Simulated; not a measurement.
Input (B3LYP/6-31G*):

Input:
```yaml
crystal:
  periodic: [false, false, false]
  atoms:
    - {symbol: F, position_ang: [0.32172492, 1.96423525, 0.26631029]}
    - {symbol: C, position_ang: [-0.10674537, 0.71582932, 0.09351410]}
    - {symbol: C, position_ang: [0.41652810, -0.50009479, -0.05993022]}
    - {symbol: F, position_ang: [1.58001718, -1.10159624, -0.12154912]}
    - {symbol: O, position_ang: [-0.75331940, -1.22487781, -0.17479786]}
    - {symbol: C, position_ang: [-1.46705094, 0.07106806, -0.01371937]}
    - {symbol: H, position_ang: [-2.08692188, 0.03795645, 0.88499985]}
    - {symbol: H, position_ang: [-2.05859254, 0.27649936, -0.90865462]}
basis:
  gaussian:
    orbitals: 6-31G*
hamiltonian:
  xc: {name: B3LYP}
phonons: {temperatures: {t_min: 298.15, t_max: 298.15, t_step: 100}}
```

Output:

```
Functional definition: B3LYP
integrals: 0.04 GiB planned
970 factors; integrals over basis functions are off by at most 3.2e-4 eV
mean field: 0.34 GiB planned
mean field evaluation 1: about -10618.4416 eV, gradient 3.8e1 eV
mean field evaluation 2: about -10617.3294 eV, gradient 4.7e1 eV
mean field evaluation 4: about -10621.0991 eV, gradient 2.7e0 eV
mean field evaluation 8: about -10621.1347 eV, gradient 9.7e-2 eV
mean field evaluation 16: about -10621.1347 eV, gradient 1.9e-5 eV
mean field -10621.13469092 eV, -390.3195006277 hartree, gradient 1.9e-5 eV, S^2 0.000000; 0 other end points of the search recorded, 0 dependent functions left out
the calculation of the forces begins
reference -10621.13482724 eV, -390.3195056373 hartree; 23, 23 occupied and 71, 71 virtual orbitals, 970 factors
these checks for a lower state are left out or cut short: stability, starts, cluster_reference, orbital_swaps, neighbouring_geometries, increment
integrals: 0.04 GiB planned
970 factors; integrals over basis functions are off by at most 3.2e-4 eV
mean field: 0.34 GiB planned
mean field -10621.13456479 eV, -390.3194959925 hartree, gradient 1.3e-6 eV, S^2 0.000000; 0 other end points of the search recorded, 0 dependent functions left out
the calculation of the forces begins
reference -10621.13470107 eV, -390.3195010007 hartree; 23, 23 occupied and 71, 71 virtual orbitals, 970 factors
these checks for a lower state are left out or cut short: stability, starts, cluster_reference, orbital_swaps, neighbouring_geometries, increment
integrals: 0.04 GiB planned
970 factors; integrals over basis functions are off by at most 3.2e-4 eV
mean field: 0.34 GiB planned
mean field -10621.13456397 eV, -390.3194959621 hartree, gradient 1.5e-6 eV, S^2 0.000000; 0 other end points of the search recorded, 0 dependent functions left out
the calculation of the forces begins
reference -10621.13470032 eV, -390.3195009732 hartree; 23, 23 occupied and 71, 71 virtual orbitals, 970 factors
these checks for a lower state are left out or cut short: stability, starts, cluster_reference, orbital_swaps, neighbouring_geometries, increment
integrals: 0.04 GiB planned
970 factors; integrals over basis functions are off by at most 3.2e-4 eV
mean field: 0.34 GiB planned
mean field evaluation 32: about -10621.1128 eV, gradient 1.6e-1 eV
mean field -10621.13467675 eV, -390.3195001068 hartree, gradient 2.8e-6 eV, S^2 0.000000; 0 other end points of the search recorded, 0 dependent functions left out
the calculation of the forces begins
reference -10621.13481303 eV, -390.3195051153 hartree; 23, 23 occupied and 71, 71 virtual orbitals, 970 factors
these checks for a lower state are left out or cut short: stability, starts, cluster_reference, orbital_swaps, neighbouring_geometries, increment
integrals: 0.04 GiB planned
970 factors; integrals over basis functions are off by at most 3.2e-4 eV
mean field: 0.34 GiB planned
mean field -10621.13467643 eV, -390.3195000952 hartree, gradient 2.1e-6 eV, S^2 0.000000; 0 other end points of the search recorded, 0 dependent functions left out
the calculation of the forces begins
reference -10621.13481278 eV, -390.3195051060 hartree; 23, 23 occupied and 71, 71 virtual orbitals, 970 factors
these checks for a lower state are left out or cut short: stability, starts, cluster_reference, orbital_swaps, neighbouring_geometries, increment
integrals: 0.04 GiB planned
970 factors; integrals over basis functions are off by at most 3.2e-4 eV
mean field: 0.34 GiB planned
mean field -10621.13438539 eV, -390.3194893998 hartree, gradient 9.9e-7 eV, S^2 0.000000; 0 other end points of the search recorded, 0 dependent functions left out
the calculation of the forces begins
reference -10621.13452177 eV, -390.3194944115 hartree; 23, 23 occupied and 71, 71 virtual orbitals, 970 factors
these checks for a lower state are left out or cut short: stability, starts, cluster_reference, orbital_swaps, neighbouring_geometries, increment
integrals: 0.04 GiB planned
970 factors; integrals over basis functions are off by at most 3.2e-4 eV
mean field: 0.34 GiB planned
mean field -10621.13437970 eV, -390.3194891906 hartree, gradient 8.7e-7 eV, S^2 0.000000; 0 other end points of the search recorded, 0 dependent functions left out
the calculation of the forces begins
reference -10621.13451596 eV, -390.3194941981 hartree; 23, 23 occupied and 71, 71 virtual orbitals, 970 factors
these checks for a lower state are left out or cut short: stability, starts, cluster_reference, orbital_swaps, neighbouring_geometries, increment
integrals: 0.04 GiB planned
970 factors; integrals over basis functions are off by at most 3.2e-4 eV
mean field: 0.34 GiB planned
mean field -10621.13459787 eV, -390.3194972080 hartree, gradient 1.5e-6 eV, S^2 0.000000; 0 other end points of the search recorded, 0 dependent functions left out
[...]
mean field -10621.13456289 eV, -390.3194959226 hartree, gradient 1.1e-6 eV, S^2 0.000000; 0 other end points of the search recorded, 0 dependent functions left out
the calculation of the forces begins
reference -10621.13469917 eV, -390.3195009310 hartree; 23, 23 occupied and 71, 71 virtual orbitals, 970 factors
these checks for a lower state are left out or cut short: stability, starts, cluster_reference, orbital_swaps, neighbouring_geometries, increment
integrals: 0.04 GiB planned
970 factors; integrals over basis functions are off by at most 3.2e-4 eV
mean field: 0.34 GiB planned
mean field -10621.13463126 eV, -390.3194984352 hartree, gradient 1.8e-6 eV, S^2 0.000000; 0 other end points of the search recorded, 0 dependent functions left out
the calculation of the forces begins
reference -10621.13476758 eV, -390.3195034447 hartree; 23, 23 occupied and 71, 71 virtual orbitals, 970 factors
these checks for a lower state are left out or cut short: stability, starts, cluster_reference, orbital_swaps, neighbouring_geometries, increment
integrals: 0.04 GiB planned
970 factors; integrals over basis functions are off by at most 3.2e-4 eV
mean field: 0.34 GiB planned
mean field -10621.13462770 eV, -390.3194983044 hartree, gradient 1.8e-6 eV, S^2 0.000000; 0 other end points of the search recorded, 0 dependent functions left out
the calculation of the forces begins
reference -10621.13476403 eV, -390.3195033143 hartree; 23, 23 occupied and 71, 71 virtual orbitals, 970 factors
these checks for a lower state are left out or cut short: stability, starts, cluster_reference, orbital_swaps, neighbouring_geometries, increment
integrals: 0.04 GiB planned
970 factors; integrals over basis functions are off by at most 3.2e-4 eV
mean field: 0.34 GiB planned
mean field -10621.13460592 eV, -390.3194975039 hartree, gradient 2.0e-6 eV, S^2 0.000000; 0 other end points of the search recorded, 0 dependent functions left out
the calculation of the forces begins
reference -10621.13474221 eV, -390.3195025127 hartree; 23, 23 occupied and 71, 71 virtual orbitals, 970 factors
these checks for a lower state are left out or cut short: stability, starts, cluster_reference, orbital_swaps, neighbouring_geometries, increment
integrals: 0.04 GiB planned
970 factors; integrals over basis functions are off by at most 3.2e-4 eV
mean field: 0.34 GiB planned
mean field evaluation 160: about -10621.1346 eV, gradient 1.9e-6 eV
mean field -10621.13460624 eV, -390.3194975159 hartree, gradient 1.9e-6 eV, S^2 0.000000; 0 other end points of the search recorded, 0 dependent functions left out
the calculation of the forces begins
reference -10621.13474259 eV, -390.3195025264 hartree; 23, 23 occupied and 71, 71 virtual orbitals, 970 factors
these checks for a lower state are left out or cut short: stability, starts, cluster_reference, orbital_swaps, neighbouring_geometries, increment
integrals: 0.04 GiB planned
970 factors; integrals over basis functions are off by at most 3.2e-4 eV
mean field: 0.34 GiB planned
mean field -10621.13450420 eV, -390.3194937657 hartree, gradient 1.8e-6 eV, S^2 0.000000; 0 other end points of the search recorded, 0 dependent functions left out
the calculation of the forces begins
reference -10621.13464055 eV, -390.3194987767 hartree; 23, 23 occupied and 71, 71 virtual orbitals, 970 factors
these checks for a lower state are left out or cut short: stability, starts, cluster_reference, orbital_swaps, neighbouring_geometries, increment
integrals: 0.04 GiB planned
970 factors; integrals over basis functions are off by at most 3.2e-4 eV
mean field: 0.34 GiB planned
mean field -10621.13450112 eV, -390.3194936526 hartree, gradient 1.8e-6 eV, S^2 0.000000; 0 other end points of the search recorded, 0 dependent functions left out
the calculation of the forces begins
reference -10621.13463740 eV, -390.3194986609 hartree; 23, 23 occupied and 71, 71 virtual orbitals, 970 factors
these checks for a lower state are left out or cut short: stability, starts, cluster_reference, orbital_swaps, neighbouring_geometries, increment
integrals: 0.04 GiB planned
970 factors; integrals over basis functions are off by at most 3.2e-4 eV
mean field: 0.34 GiB planned
mean field -10621.13464674 eV, -390.3194990041 hartree, gradient 1.7e-6 eV, S^2 0.000000; 0 other end points of the search recorded, 0 dependent functions left out
the calculation of the forces begins
reference -10621.13478303 eV, -390.3195040125 hartree; 23, 23 occupied and 71, 71 virtual orbitals, 970 factors
these checks for a lower state are left out or cut short: stability, starts, cluster_reference, orbital_swaps, neighbouring_geometries, increment
integrals: 0.04 GiB planned
970 factors; integrals over basis functions are off by at most 3.2e-4 eV
mean field: 0.34 GiB planned
mean field -10621.13464658 eV, -390.3194989980 hartree, gradient 1.9e-6 eV, S^2 0.000000; 0 other end points of the search recorded, 0 dependent functions left out
the calculation of the forces begins
reference -10621.13478293 eV, -390.3195040090 hartree; 23, 23 occupied and 71, 71 virtual orbitals, 970 factors
these checks for a lower state are left out or cut short: stability, starts, cluster_reference, orbital_swaps, neighbouring_geometries, increment
integrals: 0.04 GiB planned
970 factors; integrals over basis functions are off by at most 3.2e-4 eV
mean field: 0.34 GiB planned
mean field -10621.13467808 eV, -390.3195001558 hartree, gradient 1.5e-6 eV, S^2 0.000000; 0 other end points of the search recorded, 0 dependent functions left out
the calculation of the forces begins
reference -10621.13481439 eV, -390.3195051653 hartree; 23, 23 occupied and 71, 71 virtual orbitals, 970 factors
these checks for a lower state are left out or cut short: stability, starts, cluster_reference, orbital_swaps, neighbouring_geometries, increment
integrals: 0.04 GiB planned
970 factors; integrals over basis functions are off by at most 3.2e-4 eV
mean field: 0.34 GiB planned
mean field evaluation 192: about -10621.1128 eV, gradient 1.2e-1 eV
mean field -10621.13467480 eV, -390.3195000354 hartree, gradient 1.5e-6 eV, S^2 0.000000; 0 other end points of the search recorded, 0 dependent functions left out
the calculation of the forces begins
reference -10621.13481113 eV, -390.3195050452 hartree; 23, 23 occupied and 71, 71 virtual orbitals, 970 factors
these checks for a lower state are left out or cut short: stability, starts, cluster_reference, orbital_swaps, neighbouring_geometries, increment
integrals: 0.04 GiB planned
970 factors; integrals over basis functions are off by at most 3.2e-4 eV
mean field: 0.34 GiB planned
mean field -10621.13461322 eV, -390.3194977722 hartree, gradient 2.9e-6 eV, S^2 0.000000; 0 other end points of the search recorded, 0 dependent functions left out
the calculation of the forces begins
reference -10621.13474958 eV, -390.3195027835 hartree; 23, 23 occupied and 71, 71 virtual orbitals, 970 factors
these checks for a lower state are left out or cut short: stability, starts, cluster_reference, orbital_swaps, neighbouring_geometries, increment
integrals: 0.04 GiB planned
970 factors; integrals over basis functions are off by at most 3.2e-4 eV
mean field: 0.34 GiB planned
mean field -10621.13461357 eV, -390.3194977849 hartree, gradient 1.0e-6 eV, S^2 0.000000; 0 other end points of the search recorded, 0 dependent functions left out
the calculation of the forces begins
reference -10621.13474984 eV, -390.3195027929 hartree; 23, 23 occupied and 71, 71 virtual orbitals, 970 factors
Total energy: -10621.13482724 eV, -390.3195056373 hartree
Atom 0 at     0.321725     1.964235     0.266310 Å, force     0.000108    -0.000076    -0.000008 eV/Å
Atom 1 at    -0.106745     0.715829     0.093514 Å, force    -0.002966     0.001102     0.000100 eV/Å
Atom 2 at     0.416528    -0.500095    -0.059930 Å, force     0.000352    -0.001851    -0.000241 eV/Å
Atom 3 at     1.580017    -1.101596    -0.121549 Å, force     0.000799    -0.000478    -0.000051 eV/Å
Atom 4 at    -0.753319    -1.224878    -0.174798 Å, force     0.001048     0.000197     0.000043 eV/Å
Atom 5 at    -1.467051     0.071068    -0.013719 Å, force     0.000589    -0.000149    -0.000010 eV/Å
Atom 6 at    -2.086922     0.037956     0.885000 Å, force     0.000039     0.000660    -0.000165 eV/Å
Atom 7 at    -2.058593     0.276499    -0.908655 Å, force     0.000031     0.000594     0.000333 eV/Å
Dipole moment:    -0.285817     0.147882     0.015153 e Å
Vibrations: 255.11 279.09 302.22 480.56 571.82 712.92 764.10 890.12 1030.05 1103.01 1105.80 1210.38 1319.72 1406.27 1527.54 1888.05 3103.15 3167.49 cm⁻¹, zero-point energy 1.309111 eV
```

The blocks after the first are displaced geometries, from whose forces the wavenumbers follow.
